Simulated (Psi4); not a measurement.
The aim was a calculation of CHCl2, charge -1, singlet, geometry from GFN2-xTB (a gas-phase anion, which may not be bound at this level) with WB97X/6-31G in Psi4.

Input for Psi4:
```
memory 2 GB

molecule {
-1 1
  C    -0.12314110   -0.01095061    0.90506640
  Cl   -0.00135195    1.46667290   -0.18181659
  Cl   -0.00783095   -1.46169315   -0.21812909
  H     0.89495595   -0.01895205    1.36867808
}

set basis 6-31g
set e_conv df

energy('wb97x')
print_variables()
```

What the program printed (banner, timings and long lists left out):

```
Error: option E_CONV is not contained in the list of available options.

Error: option E_CONV is not contained in the list of available options.

Did you mean?

Did you mean?

Traceback (most recent call last):
  File "psi4", line 375, in <module>
  File "<string>", line 24, in <module>

RuntimeError:
Fatal Error: E_CONV is not a valid option.
The most recent 5 function calls were:

psi::PsiException::PsiException(std::__cxx11::basic_string<char, std::char_traits<char>, std::allocator<char> >, char const*, int)

Printing out the relevant lines from the Psithon --> Python processed input file:
      Cl   -0.00783095   -1.46169315   -0.21812909
      H     0.89495595   -0.01895205    1.36867808
    """)
    core.IO.set_default_namespace("")
    core.set_global_option("BASIS", "6-31g")
--> core.set_global_option("E_CONV", "df")
    energy('wb97x')
    print_variables()

!----------------------------------------------------------------------------------!
!                                                                                  !
! Fatal Error: E_CONV is not a valid option.                                       !
! The most recent 5 function calls were:                                           !
! psi::PsiException::PsiException(std::__cxx11::basic_string<char,                 !
!     std::char_traits<char>, std::allocator<char> >, char const*, int)            !
!                                                                                  !
!----------------------------------------------------------------------------------!
```

Q: What went wrong, and how is it mended?

A: An option was typed that Psi4 doesn't have. The program stops before any SCF cycle: `Fatal Error: E_CONV is not a valid option.`. Mend: drop it, or use the name from the manual with a value that fits.
```diff
 set basis 6-31g
-set e_conv df
```
The mended run converges to -958.96529 Eh.
